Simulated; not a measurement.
Reactions of C2H4FN, SMILES `CC(=N)F`.

Program: an electronic-structure code. Geometries: PBE0-D4/def2-TZVP. ΔE: electronic, gas phase. CCSD(T)/CBS is the MP2 limit (def2-TZVPP, def2-QZVPP) plus CCSD(T) − MP2 in def2-TZVPP, frozen cores. This one scheme is used for every species, atoms too. No spin–orbit coupling; open shells (•) take unrestricted orbitals. Spin–orbit coupling would lower the free atoms: a little for C, F. For Ga outer-core shells are correlated without core-valence functions, so the limit isn't a true one: a few kJ/mol of doubt a bond, and 10 to 20 or more in all where bonds break to atoms. Scalar relativity is left out up to krypton. Each species was taken in one conformer, which may not be the lowest.

Question: Order these by ΔE at CCSD(T)/CBS, lowest first. (An estimate is asked.)
A. `CC(=N)F` + `[OH][Ga]([F])[F]` → `C[O][Ga]([F])[F]` + `N=CF`
B. `CC(=N)F` → `N=CCF`
C. `CC(=N)F` → `C=NCF`
D. `CC(=N)F` → `[CH2]` (triplet) + `N=CF`
E. `CC(=N)F` → 2 C• + F• + 4 H• + N•
F. `CC(=N)F` + `C=N` → `C=NC(C)=N` + H–F
G. `CC(=N)F` + H–F → `N=C(F)F` + CH₄
H. `CC(=N)F` + H₂ → `CC=N` + H–F

Answer: H (-12.5 kcal/mol), F (-5.4 kcal/mol), G (+8.4 kcal/mol), B (+14.3 kcal/mol), C (+16.8 kcal/mol), A (+21.5 kcal/mol), D (+110.6 kcal/mol), E (+758.2 kcal/mol).

Largest T1 diagnostic: 0.015, for `[OH][Ga]([F])[F]`.

Wall times of runs on species here (2 to 11 atoms): PBE0-D4/def2-TZVPP single point (14 runs), 0.05 to 7 s each; PBE0-D4/def2-TZVP vibrational analysis (13 runs), 0.15 s to 5.2 min each. They ran on 2 to 4 threads of various AMD EPYC, Arm Neoverse and Intel Xeon processors (where recorded). Some hosts were shared, and the program was a development build.
